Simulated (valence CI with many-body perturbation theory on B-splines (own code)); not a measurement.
**Og LXIX: calculated level list**

Method: configuration interaction combined with many-body perturbation theory (CI+MBPT): four valence electrons over a frozen Dirac-Fock core [Kr] 4d10, radial functions for each j: 7 s, 7 p, 7 d, 7 f, 4 g, 2 h, with the one-electron correlation potential Σ1, the two-electron term Σ2, the three-electron term Σ3, Breit, model QED; selected CI, second order for the rest, scaled by the run's own slope (own B-spline code, finite nucleus).

The last digits are not significant, and no measured levels were compared; by estimate large intervals hold to a few tenths of a per cent, small ones and those within an open d or f shell to about a per cent. The list stops below the first excitations out of the core. The start configuration was taken from a lighter ion of the sequence.

Levels 1 to 45 of 107, with energies above the lowest level, (4f5/2^4) J=4. "Leading %" is the weight of the configuration and term that name the level; weights of strongly mixed levels are sums over their largest components and can fall short. In the jj column 3d3/2^4 stands for four electrons in 3d with j = 3/2.

```csv
No.,Configuration,Term,J,E (cm⁻¹),Leading %,g,Second component,Leading jj
1,4f4,3H,4,0,41,0.805,30 % 4f4 5I,4f5/2^4 (99 %)
2,4f4,3F,2,63739,40,0.844,16 % 4f4 3D,4f5/2^4 (99 %)
3,4f4,3P,0,210750,61,,23 % 4f4 5D,4f5/2^4 (99 %)
4,4f4,5I,5,428110,61,0.950,31 % 4f4 3H,4f5/2^3 4f7/2 (99 %)
5,4f4,5I,4,462230,38,0.934,20 % 4f4 3F,4f5/2^3 4f7/2 (98 %)
6,4f4,5F,1,481100,55,0.292,37 % 4f4 3D,4f5/2^3 4f7/2 (100 %)
7,4f4,3K,6,488130,43,0.955,20 % 4f4 5I,4f5/2^3 4f7/2 (98 %)
8,4f4,3L,7,493000,39,0.968,32 % 4f4 3K,4f5/2^3 4f7/2 (99 %)
9,4f4,3M,8,496250,36,0.978,28 % 4f4 1L,4f5/2^3 4f7/2 (99 %)
10,4f4,3G,3,497630,48,0.924,19 % 4f4 3F,4f5/2^3 4f7/2 (100 %)
11,4f4,5G,2,502730,37,0.789,18 % 4f4 3D,4f5/2^3 4f7/2 (100 %)
12,4f4,3F,3,512390,36,1.074,34 % 4f4 5G,4f5/2^3 4f7/2 (100 %)
13,4f4,3P,2,530630,30,1.246,22 % 4f4 1D,4f5/2^3 4f7/2 (99 %)
14,4f4,1H,5,553240,25,1.027,25 % 4f4 3I,4f5/2^3 4f7/2 (99 %)
15,4f4,3F,4,592120,30,1.086,28 % 4f4 1G,4f5/2^3 4f7/2 (99 %)
16,4f4,5D,1,626460,54,1.488,46 % 4f4 3P,4f5/2^3 4f7/2 (99 %)
17,4f4,3H,6,657900,27,1.022,26 % 4f4 1I,4f5/2^3 4f7/2 (98 %)
18,4f4,3G,4,662810,26,1.042,21 % 4f4 3H,4f5/2^3 4f7/2 (96 %)
19,4f4,3F,3,700520,30,1.101,19 % 4f4 3D,4f5/2^3 4f7/2 (97 %)
20,4f4,3H,5,702270,29,1.052,23 % 4f4 3G,4f5/2^3 4f7/2 (95 %)
21,4f4,5D,2,704020,24,1.198,21 % 4f4 3P,4f5/2^3 4f7/2 (96 %)
22,4f4,5I,6,888090,66,1.026,18 % 4f4 3K,4f5/2^2 4f7/2^2 (99 %)
23,4f4,5I,7,923780,42,1.038,31 % 4f4 3L,4f5/2^2 4f7/2^2 (98 %)
24,4f4,3M,8,935700,39,1.045,35 % 4f4 3K,4f5/2^2 4f7/2^2 (99 %)
25,4f4,5I,5,945190,24,1.080,21 % 4f4 3G,4f5/2^2 4f7/2^2 (98 %)
26,4f4,3H,4,945840,24,0.989,22 % 4f4 5F,4f5/2^2 4f7/2^2 (99 %)
27,4f4,5F,2,957060,62,0.980,31 % 4f4 1D,4f5/2^2 4f7/2^2 (99 %)
28,4f4,3G,3,962030,42,0.963,28 % 4f4 5F,4f5/2^2 4f7/2^2 (100 %)
29,4f4,3M,9,974180,74,1.024,26 % 4f4 3L,4f5/2^2 4f7/2^2 (100 %)
30,4f4,3P,1,975330,62,0.996,28 % 4f4 5F,4f5/2^2 4f7/2^2 (99 %)
31,4f4,5S,2,977750,44,1.325,20 % 4f4 1D,4f5/2^2 4f7/2^2 (98 %)
32,4f4,3L,8,983020,56,1.005,36 % 4f4 1L,4f5/2^2 4f7/2^2 (99 %)
33,4f4,3F,4,989880,40,1.202,22 % 4f4 5F,4f5/2^2 4f7/2^2 (99 %)
34,4f4,3I,6,1000200,38,1.017,34 % 4f4 3H,4f5/2^2 4f7/2^2 (99 %)
35,4f4,3P,0,1002000,88,,10 % 4f4 5D,4f5/2^2 4f7/2^2 (99 %)
36,4f4,5G,4,1002700,44,1.102,14 % 4f4 1G,4f5/2^2 4f7/2^2 (97 %)
37,4f4,3H,5,1003700,33,1.018,31 % 4f4 3I,4f5/2^2 4f7/2^2 (98 %)
38,4f4,3F,2,1005300,37,0.718,30 % 4f4 5G,4f5/2^2 4f7/2^2 (99 %)
39,4f4,3I,7,1013100,32,1.022,30 % 4f4 1K,4f5/2^2 4f7/2^2 (99 %)
40,4f4,3F,3,1014200,35,1.163,34 % 4f4 3D,4f5/2^2 4f7/2^2 (98 %)
41,4f4,1I,6,1023700,33,1.052,28 % 4f4 3I,4f5/2^2 4f7/2^2 (98 %)
42,4f4,1N,10,1035100,63,1.025,37 % 4f4 3M,4f5/2^2 4f7/2^2 (99 %)
43,4f4,3H,4,1054100,40,1.083,30 % 4f4 3F,4f5/2^2 4f7/2^2 (100 %)
44,4f4,3H,5,1057400,32,1.058,19 % 4f4 3I,4f5/2^2 4f7/2^2 (97 %)
45,4f4,3K,6,1066400,42,1.053,27 % 4f4 3H,4f5/2^2 4f7/2^2 (98 %)
```

Where two levels of one J and parity lie close, their mixing, g and order are uncertain.

The ionisation energy to 4f3 4I°_9/2 of the next ion comes out as 4800.8 eV. All 107 levels together are meant to be complete up to 2937400 cm⁻¹.

Timing: the calculation behind this took 82 s on one thread of Intel Xeon at 2.3 GHz. The host was shared, so the time is rough.
